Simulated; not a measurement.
The numbers below are computed, except where a source is named.
Question: Species: At24+. Configuration: [Kr] 4d10 4f12 5s1 5d2 (not the ground configuration). Level of theory: scalar-relativistic Kohn-Sham, exchange-only r2SCAN, spin-polarised, spherical densities, finite nucleus; open shells are filled with parallel spins first (spin-orbit coupling, left out, can overturn this in heavy ions); meta-GGA in the generalised Kohn-Sham scheme; Fermi nuclear charge, rms radius 5.5391 fm (a radial shooting solver on a logarithmic mesh with Libxc functionals). Some entries of the table are withheld. Estimate them.

orbital,occ.,eigenvalue (hartree),r(max) (bohr),<r^2> (bohr^2)
1s up,1,-3551.724,0.009300,0.0003253
1s down,1,-3551.712,0.009300,0.0003253
2s up,1,-665.1249,0.05430,0.004908
2s down,1,-665.0846,0.05430,0.004908
2p up,3,-569.4280,0.04555,0.004235
2p down,3,-569.3929,0.04554,0.004235
3s up,1,-180.9136,0.1531,0.03140
3s down,1,-180.7898,0.1530,0.03137
3p up,3,-153.6313,0.1539,0.03282
3p down,3,-153.5012,0.1539,0.03278
3d up,5,-127.0270,0.1257,0.02723
3d down,5,-126.9118,0.1256,0.02719
4s up,1,-60.43010,0.3414,0.1452
4s down,1,-60.21821,0.3416,0.1453
4p up,3,-51.30733,0.3603,0.1649
4p down,3,-51.10530,0.3605,0.1648
4d up,5,-41.14020,(1),0.1786
4d down,5,-40.92416,(2),0.1783
4f up,7,-30.12779,0.3187,0.1774
4f down,5,-29.88325,0.3190,0.1764
5s up,1,(3),0.6919,(4)
5s down,0,(5),0.6888,(6)
5d up,2,-20.14726,0.8080,0.7627
5d down,0,-19.67030,0.8087,0.7687

Answer: 
(1) 4d up r(max) (bohr): 0.3633
(2) 4d down r(max) (bohr): 0.3636
(3) 5s up eigenvalue (hartree): -27.21576
(4) 5s up <r^2> (bohr^2): 0.5556
(5) 5s down eigenvalue (hartree): -26.73114
(6) 5s down <r^2> (bohr^2): 0.5514

Run time: the calculation behind this took 0.38 s of wall time on one thread (processor not recorded).
